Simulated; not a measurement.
Reactions of CH4ClFO2Sn (`C[O][Sn]([OH])([F])[Cl]`).

Calculated with an electronic-structure code (gas phase, PBE0-D4/def2-TZVP geometries, no zero-point term in ΔE). CCSD(T)/CBS adds triple-zeta CCSD(T) − MP2 to the extrapolated MP2 energy (def2 sets, frozen cores). This one scheme is used for every species, atoms too. No spin–orbit coupling; open shells (•) take unrestricted orbitals. Spin–orbit coupling would lower the free atoms: a little for C, Cl, F, O; strongly for Sn. def2 core potentials past Kr. For Br, Sn outer-core shells are correlated without core-valence functions, so the limit isn't a true one: a few kJ/mol of doubt a bond, and 10 to 20 or more in all where bonds break to atoms. Scalar relativity is left out up to krypton. One conformer a species, not always the lowest.

Problem. Order these by ΔE at CCSD(T)/CBS, lowest first. (Estimate.)
A. `C[O][Sn]([OH])([F])[Cl]` + HBr → `[OH][Sn]([F])([Cl])[Br]` + CH₃OH
B. `C[O][Sn]([OH])([F])[Cl]` + `O=S(=O)(Cl)Cl` → `C[O][Sn]([OH])([Cl])[Cl]` + `O=S(=O)(F)Cl`
C. `C[O][Sn]([OH])([F])[Cl]` + dimethylamine → `C[O][Sn]([F])([Cl])[N](C)C` + H₂O
D. `C[O][Sn]([OH])([F])[Cl]` + H₂ → `C[O][SnH]([F])[Cl]` + H₂O
E. `C[O][Sn]([OH])([F])[Cl]` → Cl• + `C[O][Sn]([OH])[F]`•
F. `C[O][Sn]([OH])([F])[Cl]` → C• + Cl• + F• + 4 H• + 2 O• + Sn•
G. `C[O][Sn]([OH])([F])[Cl]` + `[NH2][AlH][Br]` → `[OH][Sn]([F])([Cl])[Br]` + `C[O][AlH][NH2]`

Solution. A (-0.76 eV), B (-0.58 eV), G (-0.37 eV), D (-0.04 eV), C (+0.10 eV), E (+3.97 eV), F (+36.89 eV).

Largest T1 diagnostic: 0.019, for `C[O][Sn]([OH])[F]`•.

Wall-clock times of runs on species here (2 to 17 atoms): PBE0-D4/def2-TZVP relaxation (15 runs), 0.15 s to 3.7 min each on 2 to 4 threads, plus one NVIDIA H100 GPU for 4 of the runs; PBE0-D4/def2-TZVP vibrational analysis (10 runs), 0.15 s to 2 min each on 2 to 4 threads. They ran on various AMD EPYC and Arm Neoverse processors (where recorded). Some hosts and some GPUs were shared with other jobs. The program was a development build.
